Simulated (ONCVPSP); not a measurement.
**polonium (Po) ONCV: all-electron and pseudo phase curves**

ONCVPSP 4.0.1 input, shortened (lines: element, Z, core and valence counts, functional; n l f; lmax; l rc ep ncon nbas qcut; lloc lpopt rc5 dvloc0; l nproj debl; icmod fcfact rcfact), PBEsol, scalar-relativistic:

```
  Po 84.00   13    2  -116133      upf
    1    0    2.00
    2    0    2.00
    2    1    6.00
    3    0    2.00
    3    1    6.00
    3    2   10.00
    4    0    2.00
    4    1    6.00
    4    2   10.00
    4    3   14.00
    5    0    2.00
    5    1    6.00
    5    2   10.00
    6    0    2.00
    6    1    4.00
    2
    0    1.75    0.00    4    7    3.30
    1    2.10    0.00    3    7    3.50
    2    2.25    0.25    4    8    4.80
    0    5    1.75    0.00
    0    0    2.20
    1    2    0.80
    2    1    2.90
    3    5.25    1.65
```

The phase is arctan(r·R′/R) of the radial function R(r), unwrapped; energies in Ha, scanned from -2 to 5 Ha. A pole is an energy at which the radial function vanishes at the test radius. The pseudo phase is shifted by a multiple of π to meet the all-electron one at the reference energy, and phase errors are pseudo minus all-electron; the curves can meet again beyond the range given. Levels narrower than the energy grid can be missing from the lists of poles.

**Question.** For each channel, where are the poles, and over which energies does the pseudopotential scatter like the atom?

**Answer.**

```
channel  radius (bohr)  reference energy (Ha)  poles, all-electron  poles, pseudo  unbroken range about the reference energy with phases within 0.05 rad  phase error 1 Ha above the reference energy (rad)
      s           1.77                  -0.62                 2.61           2.18                                                              below 2.8                                             -0.008
      p           2.13                  -0.21                 2.03           2.01                                                              below 3.4                                             +0.000
      d           2.28                   0.25          -1.11, 3.25           2.04                                                            -0.4 to 0.5                                             -0.225
```

Phases in the p channel:

| E (Ha) | all-electron | pseudo |
| --- | --- | --- |
| -1.98 | 1.191 | 1.186 |
| -1.62 | 1.109 | 1.106 |
| -1.26 | 0.971 | 0.969 |
| -0.90 | 0.702 | 0.700 |
| -0.54 | 0.124 | 0.123 |
| -0.18 | -0.642 | -0.642 |
| 0.18 | -1.077 | -1.077 |
| 0.54 | -1.282 | -1.282 |
| 0.90 | -1.396 | -1.396 |
| 1.26 | -1.469 | -1.469 |
| 1.62 | -1.522 | -1.523 |
| 1.98 | -1.565 | -1.568 |
| 2.34 | -1.603 | -1.609 |
| 2.70 | -1.640 | -1.651 |
| 3.06 | -1.680 | -1.701 |
| 3.42 | -1.727 | -1.773 |
| 3.78 | -1.790 | -1.904 |
| 4.14 | -1.889 | -2.254 |
| 4.50 | -2.078 | -3.468 |
| 4.86 | -2.556 | -4.240 |

The ONCVPSP run behind this took 2.8 s on one thread (processor not recorded).
